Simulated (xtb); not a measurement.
xtb input (GFN2-xTB):

```bash
xtb mol.xyz --gfn 2 --sp --chrg 0 --uhf 0
```
mol.xyz:
```
7

Te    -0.00000000     0.00000000    -0.00000000
H      1.73838604     0.01355639     0.01815586
H     -1.73838604    -0.01355639    -0.01815586
H     -0.01350383     1.73847378    -0.00509791
H      0.01350383    -1.73847378     0.00509791
H     -0.01819499     0.00495645     1.73843142
H      0.01819499    -0.00495645    -1.73843142
```

Output:

```
           -------------------------------------------------
          |                Calculation Setup                |
           -------------------------------------------------

           -------------------------------------------------
          |                 G F N 2 - x T B                 |
           -------------------------------------------------

        Reference                      10.1021/acs.jctc.8b01176
      * Hamiltonian:
        H0-scaling (s, p, d)           1.850000    2.230000    2.230000
        zeta-weighting                 0.500000
      * Dispersion:
        s8                             2.700000
        a1                             0.520000
        a2                             5.000000
        s9                             5.000000
      * Repulsion:
        kExp                           1.500000    1.000000
        rExp                           1.000000
      * Coulomb:
        alpha                          2.000000
        third order                    shell-resolved
        anisotropic                    true
        a3                             3.000000
        a5                             4.000000
        cn-shift                       1.200000
        cn-exp                         4.000000
        max-rad                        5.000000

          ...................................................
          :                      SETUP                      :
          :.................................................:
          :  # basis functions                  16          :
          :  # atomic orbitals                  15          :
          :  # shells                            9          :
          :  # electrons                        12          :
          :  max. iterations                   250          :
          :  Hamiltonian                  GFN2-xTB          :
          :  restarted?                      false          :
          :  GBSA solvation                  false          :
          :  PC potential                    false          :
          :  electronic temp.          300.0000000     K    :
          :  accuracy                    1.0000000          :
          :  -> integral cutoff          0.2500000E+02      :
          :  -> integral neglect         0.1000000E-07      :
          :  -> SCF convergence          0.1000000E-05 Eh   :
          :  -> wf. convergence          0.1000000E-03 e    :
          :  Broyden damping             0.4000000          :
          :  net charge                          0          :
          :  unpaired electrons                  0          :
          ...................................................

 iter      E             dE          RMSdq      gap      omega  full diag
   1     -6.0161163 -0.601612E+01  0.545E+00    6.91       0.0  T
   2     -5.9416389  0.744774E-01  0.489E+00    6.22       1.0  T
   3     -6.0175404 -0.759015E-01  0.229E+00    6.81       1.0  T
   4     -6.0527891 -0.352487E-01  0.802E-01    6.54       1.0  T
   5     -6.0418475  0.109416E-01  0.122E+00    6.59       1.0  T
   6     -6.0604798 -0.186323E-01  0.212E-01    6.47       1.0  T
   7     -6.0610290 -0.549158E-03  0.251E-03    6.45      15.0  T
   8     -6.0610290 -0.806750E-07  0.915E-04    6.45      41.3  T
   9     -6.0610290  0.232554E-08  0.488E-04    6.45      77.4  T

   *** convergence criteria satisfied after 9 iterations ***

         #    Occupation            Energy/Eh            Energy/eV
      -------------------------------------------------------------
         1        2.0000           -0.7899390             -21.4953
         2        2.0000           -0.4912899             -13.3687
         3        2.0000           -0.4912899             -13.3687
         4        2.0000           -0.4912899             -13.3687
         5        2.0000           -0.3970390             -10.8040
         6        2.0000           -0.3970390             -10.8040 (HOMO)
         7                         -0.1598963              -4.3510 (LUMO)
         8                         -0.0274883              -0.7480
         9                         -0.0274883              -0.7480
        10                         -0.0274883              -0.7480
        11                          0.0993655               2.7039
       ...                                ...                  ...
        15                          1.7585668              47.8530
      -------------------------------------------------------------
                  HL-Gap            0.2371427 Eh            6.4530 eV
             Fermi-level           -0.2784676 Eh           -7.5775 eV

 SCC (total)                   0 d,  0 h,  0 min,  0.003 sec
 SCC setup                      ...        0 min,  0.000 sec (  3.666%)
 Dispersion                     ...        0 min,  0.000 sec (  1.192%)
 classical contributions        ...        0 min,  0.000 sec (  0.848%)
 integral evaluation            ...        0 min,  0.000 sec ( 13.355%)
 iterations                     ...        0 min,  0.002 sec ( 55.644%)
 molecular gradient             ...        0 min,  0.001 sec ( 19.455%)
 printout                       ...        0 min,  0.000 sec (  5.220%)

         :::::::::::::::::::::::::::::::::::::::::::::::::::::
         ::                     SUMMARY                     ::
         :::::::::::::::::::::::::::::::::::::::::::::::::::::
         :: total energy              -6.047032995002 Eh    ::
         :: gradient norm              0.019004315699 Eh/a0 ::
         :: HOMO-LUMO gap              6.452982286059 eV    ::
         ::.................................................::
         :: SCC energy                -6.061028681667 Eh    ::
         :: -> isotropic ES            0.007504508923 Eh    ::
         :: -> anisotropic ES          0.000328987849 Eh    ::
         :: -> anisotropic XC          0.000108653374 Eh    ::
         :: -> dispersion             -0.002740147647 Eh    ::
         :: repulsion energy           0.013995686666 Eh    ::
         :: add. restraining           0.000000000000 Eh    ::
         :: total charge               0.000000000000 e     ::
         :::::::::::::::::::::::::::::::::::::::::::::::::::::

           -------------------------------------------------
          |                Property Printout                |
           -------------------------------------------------

    * Orbital Energies and Occupations

         #    Occupation            Energy/Eh            Energy/eV
      -------------------------------------------------------------
         1        2.0000           -0.7899390             -21.4953
         2        2.0000           -0.4912899             -13.3687
         3        2.0000           -0.4912899             -13.3687
         4        2.0000           -0.4912899             -13.3687
         5        2.0000           -0.3970390             -10.8040
         6        2.0000           -0.3970390             -10.8040 (HOMO)
         7                         -0.1598963              -4.3510 (LUMO)
         8                         -0.0274883              -0.7480
         9                         -0.0274883              -0.7480
        10                         -0.0274883              -0.7480
        11                          0.0993655               2.7039
        12                          0.0993655               2.7039
        13                          0.0993655               2.7039
        14                          1.7585668              47.8530
        15                          1.7585668              47.8530
      -------------------------------------------------------------
                  HL-Gap            0.2371427 Eh            6.4530 eV
             Fermi-level           -0.2784676 Eh           -7.5775 eV
Note: The following floating-point exceptions are signalling: IEEE_DENORMAL
normal termination of xtb

     #   Z          covCN         q      C6AA      α(0)
     1  52 Te       5.530     0.135   410.769    37.458
     2   1 H        0.922    -0.023     3.482     2.918
     3   1 H        0.922    -0.023     3.482     2.918
     4   1 H        0.922    -0.023     3.482     2.918
     5   1 H        0.922    -0.023     3.482     2.918
     6   1 H        0.922    -0.023     3.482     2.918
     7   1 H        0.922    -0.023     3.482     2.918

 Mol. C6AA /au·bohr⁶  :        985.502122
 Mol. C8AA /au·bohr⁸  :      58953.405166
 Mol. α(0) /au        :         54.967136

Wiberg/Mayer (AO) data.
largest (>0.10) Wiberg bond orders for each atom

 ---------------------------------------------------------------------------
     #   Z sym  total        # sym  WBO       # sym  WBO       # sym  WBO
 ---------------------------------------------------------------------------
     1  52 Te   4.423 --     2 H    0.737     3 H    0.737     6 H    0.737
                             7 H    0.737     5 H    0.737     4 H    0.737
     2   1 H    0.999 --     1 Te   0.737
     3   1 H    0.999 --     1 Te   0.737
     4   1 H    0.999 --     1 Te   0.737
     5   1 H    0.999 --     1 Te   0.737
     6   1 H    0.999 --     1 Te   0.737
     7   1 H    0.999 --     1 Te   0.737
 ---------------------------------------------------------------------------

Topologies differ in total number of bonds
Writing topology from bond orders to xtbtopo.mol

molecular dipole:
                 x           y           z       tot (Debye)
 q only:        0.000      -0.000      -0.000
   full:        0.000       0.000      -0.000       0.000
molecular quadrupole (traceless):
                xx          xy          yy          xz          yz          zz
 q only:       -0.000      -0.000       0.000       0.000       0.000       0.000
  q+dip:       -0.000       0.000       0.000      -0.000      -0.000       0.000
   full:       -0.000      -0.000       0.000       0.000       0.000       0.000

           -------------------------------------------------
          | TOTAL ENERGY               -6.047032995002 Eh   |
          | GRADIENT NORM               0.019004315699 Eh/α |
          | HOMO-LUMO GAP               6.452982286059 eV   |
           -------------------------------------------------

------------------------------------------------------------------------
------------------------------------------------------------------------
 total:
 SCF:
```
